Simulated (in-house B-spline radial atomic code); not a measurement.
**Ionising the francium ion Fr⁸⁺ with different functionals**

Computed with a B-spline radial code for spherical atoms: scalar-relativistic (spin-free X2C) Hamiltonian, Fermi nucleus of rms radius 5.6951 fm, spin-polarised at highest spin, spherical fractional occupations for the functionals, and exact exchange of hybrids averaged over the configuration. The ionisation energy is the difference of two self-consistent energies, [Xe] 4f14 5d10 6s1 → [Xe] 4f14 5d10, without Breit or QED terms; ε is the level of the shell that loses the electron (its least bound occupied spin orbital). There is no spin-orbit coupling in this Hamiltonian.

| method | rung | ΔSCF (eV) | -ε(6s) (eV) |
| --- | --- | --- | --- |
| PBE0 | global hybrid | 123.11 | 118.11 |
| B3LYP | global hybrid | 123.64 | 118.17 |
| TPSSh | global hybrid | 122.88 | 116.97 |
| BHandHLYP | global hybrid | 122.84 | 119.45 |
| r2SCAN0 | global hybrid | 122.67 | 118.18 |
| B97-1 | global hybrid | 122.97 | 117.64 |
| HSE06 | range-separated hybrid | 123.11 | 117.69 |
| wB97X | range-separated hybrid | 122.32 | 120.27 |
| CAM-B3LYP | range-separated hybrid | 123.58 | 119.96 |
| LC-wPBE | range-separated hybrid | 123.23 | 121.26 |

Problem. Among the functionals, which spreads more, the ΔSCF values or the orbital energies?

Solution. The orbital energies: ΔSCF values span about 1.31 eV and the orbital energies 4.29 eV.

Problem. How do they compare with the NIST value?

Solution. NIST lists 120 eV ± 2.2 (tabulated theory, ground level to ground level). Errors run from +2.32 to +3.64 eV; all lie within about twice that uncertainty, so the table can't rank the methods.

Timing: 10 timed runs behind this took 0.49 to 2.2 s of wall time each (median 0.78 s), on one thread (processor not recorded).
